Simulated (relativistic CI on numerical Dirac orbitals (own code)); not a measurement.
Mc XLVIII: sensitivity of the levels to the model

Base calculation: Dirac-Coulomb-Breit CI, orbitals from a KLI potential per configuration, a model potential for QED, unscaled Slater integrals.

Configurations in the expansion (outside the closed core [Kr] 4d10): 4f¹⁴5s²5p⁶, 4f¹⁴5s²5p⁵5d, 4f¹⁴5s²5p⁵5f, 4f¹⁴5s5p⁶5d, 4f¹⁴5s²5p⁵5g, 4f¹⁴5s5p⁶5f, 4f¹⁴5s²5p⁵6s, 4f¹⁴5s5p⁶5g, 4f¹⁴5s²5p⁵6p, 4f¹⁴5s²5p⁵6d, 4f¹⁴5s5p⁶6s, 4f¹³5s²5p⁶5d, 4f¹⁴5s²5p⁵6f, 4f¹⁴5s5p⁶6p, 4f¹⁴5p⁶5d5f, 4f¹⁴5p⁶5d², 4f¹⁴5p⁵5d³, 4f¹⁴5p⁵5d²5f, 4f¹⁴5p⁵5d²5g, 4f¹⁴5p⁵5d²6s, 4f¹⁴5p⁶5f², 4f¹⁴5p⁵5d5f², 4f¹⁴5p⁵5f³, 4f¹⁴5p⁵5f²5g, 4f¹⁴5p⁵5f²6s, 4f¹⁴5p⁶5g², 4f¹⁴5p⁵5d5g², 4f¹⁴5p⁵5f5g², 4f¹⁴5p⁵5g³, 4f¹⁴5p⁵5g²6s. Double excitations out of closed p, d and f shells are left out; levels of such configurations are missing from the list, as are those of other unlisted configurations, and high levels can miss mixing partners. These lack a partner that the ground configuration has and come out too high: 4f¹⁴5s²5p⁵6p, 4f¹⁴5s²5p⁵6d, 4f¹³5s²5p⁶5d, 4f¹⁴5s²5p⁵6f.

Variants: (1) configuration mixing switched off. Shifts of the energy above 4f¹⁴5s²5p⁶ ¹S0, in eV, for the lowest level and the first level of each name with at least 55 % of one term (blank where a level changes its place among those of its configuration and J or its character, or is not in the variant):

```csv
Level,Base,Δ(1)
4f¹⁴5s²5p⁶ ¹S0,0.000,0.000
4f¹⁴5s²5p⁵5d ³P°0,171.210,-0.260
4f¹⁴5s²5p⁵5d ³P°1,176.809,-0.257
4f¹⁴5s²5p⁵5d ³F°4,224.817,-0.002
4f¹⁴5s²5p⁵5d ³D°3,232.099,-0.239
4f¹⁴5s²5p⁵5d ¹P°1,249.775,-0.091
4f¹⁴5s²5p⁵5f ³D1,450.700,+0.884
4f¹⁴5s²5p⁵5f ³D2,455.993,+0.407
4f¹⁴5s²5p⁵5f ³G4,456.504,-0.127
4f¹⁴5s²5p⁵5f ³G5,467.838,-0.093
4f¹⁴5s²5p⁵5f ³F4,474.182,-0.215
4f¹⁴5s²5p⁵5f ¹D2,477.398,+0.015
4f¹⁴5s²5p⁵5d ³F°2,490.146,+0.207
4f¹⁴5s²5p⁵6s ³P°2,562.758,-0.238
4f¹⁴5s²5p⁵6s ¹P°1,565.426,-0.264
4f¹⁴5s5p⁶5d ³D1,622.661,-1.082
4f¹⁴5s5p⁶5d ³D3,671.340,+0.504
4f¹⁴5s5p⁶5d ¹D2,677.958,
4f¹⁴5s²5p⁵5g ³F°2,686.086,+0.162
4f¹⁴5s²5p⁵5g ³F°3,689.617,+0.069
4f¹⁴5s²5p⁵5g ³H°6,690.874,-0.247
4f¹⁴5s²5p⁵5g ³G°4,693.393,-0.174
```

At this charge energies of transitions that change n are usually good to better than 1 %, and those within a shell (Δn = 0) to a few per cent.

Ionisation energy from the two ground configurations alone: base 2049.09 eV.

LS names give the leading component of a level, which can be under half, so a name can repeat, a term be missing and a line seem to break the LS rules.

Cost: two timed runs behind this needed 13 s of wall time each, on one thread of Arm Neoverse N1. The hosts were shared with other jobs, which can slow a run.
